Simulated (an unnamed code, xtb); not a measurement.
GFN2-xTB against PBE0-D3(BJ) for BiCl3, multiplicity 1. Each level is taken at its own relaxed geometries (xtb for GFN2-xTB; the unnamed code for the rest; where no basis is named, def2-TZVP with def2 ECPs; correlated levels with the program's default frozen cores; DFT functionals carry a dispersion term only where D3 is named).

The structure compared is the lowest at PBE0-D3(BJ) among those that both levels reach and that pass the checks made (modes over 15 cm⁻¹, clear bonding, no singlet with degenerate open orbitals and, where defined, T1 under 0.022 for singlets or 0.03 for open shells and <S²> within 0.1 of the pure value). Its geometry at PBE0-D3(BJ):

```xyz
4

Bi    -0.1651     0.7836     0.0000
Cl    -0.9831    -0.5794     1.8298
Cl    -0.9831    -0.5794    -1.8298
Cl     2.1313     0.0081     0.0000
```
Charge 0, spin multiplicity 1.

```tsv
quantity	GFN2-xTB	PBE0-D3(BJ)	MP2	GFN2-xTB − PBE0-D3(BJ)
mean Cl–Bi bond (Å)	2.473	2.424	2.416	+0.049
highest mode (cm⁻¹)	309	354	363	-45
harmonic zero-point energy (kcal/mol)	1.63	1.91	1.97	-0.28
```

The ab initio and DFT runs are restricted. MP2 started from a stationary point reached with PBE0-D3(BJ)/def2-TZVP with def2 ECPs. Only some starts were tried; other isomers or loose complexes may lie lower. Modes are matched by rank, not by symmetry. 

PBE0-D3(BJ) is itself an approximate functional, so these are differences between two approximations. Differences are taken before rounding.
Spin–orbit coupling is left out, which matters for heavy atoms.
Bonds are judged by distance (1.2 times the sum of covalent radii, 1.32 for bridging hydrogen, 1.5 where pieces are held stiffly; atoms across a flat four-ring of two O, N, S or halogen bridges, and doubly bridged s-block atoms, are not joined).
